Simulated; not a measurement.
Problem. These are the eigenvalues of the occupied orbitals of an atom or ion with whole-number occupations (eV). All-electron calculation, scalar-relativistic Kohn-Sham, PBE, spin-polarised, spherical densities, finite nucleus; Fermi nuclear charge, rms radius of each element as measured or else 0.836 A^(1/3) + 0.57 fm. Program: a radial shooting solver on a logarithmic mesh with Libxc functionals.

orbital  eigenvalue
1s up     -165702.0
1s down   -165702.0
2s up     -32846.09
2s down   -32846.00
2p up     -25603.75
2p down   -25603.68
3s up     -8659.609
3s down   -8659.582
3p up     -6709.351
3p down   -6709.324
3d up     -5381.169
3d down   -5381.115
4s up     -2389.687
4s down   -2389.618
4p up     -1756.854
4p down   -1756.789
4d up     -1250.674
4d down   -1250.597
4f up     -759.2176
4f down   -759.1465
5s up     -580.2246
5s down   -580.0621
5p up     -373.4865
5p down   -373.3491
5d up     -194.7208
5d down   -194.5805
6s up      -92.3311
6s down    -91.4683
6p up      -42.5412
6p down    -40.7568
5f up      -31.3138
5f down    -30.8653
7s up       -8.9781
6d up       -6.0879
7p up       -2.3861

Which element is it, and in what charge state? The configuration may be excited. Open shells, if any, are filled with parallel spins first.

Solution. Z = 106, seaborgium, charge 0: Sg in [Rn] 5f14 6d4 7s1 7p1. The list shows which subshells hold electrons but not how many an open one holds; the 1s level, -6089.4 hartree, gives Z - s = 110.4 by -(Z - s)^2/2, which with screening and relativity narrows Z to a few neighbours, and the depths of the outer levels then fix element, charge and occupations together.

Timing: the calculation behind this took 0.35 s of wall time on one thread (processor not recorded).
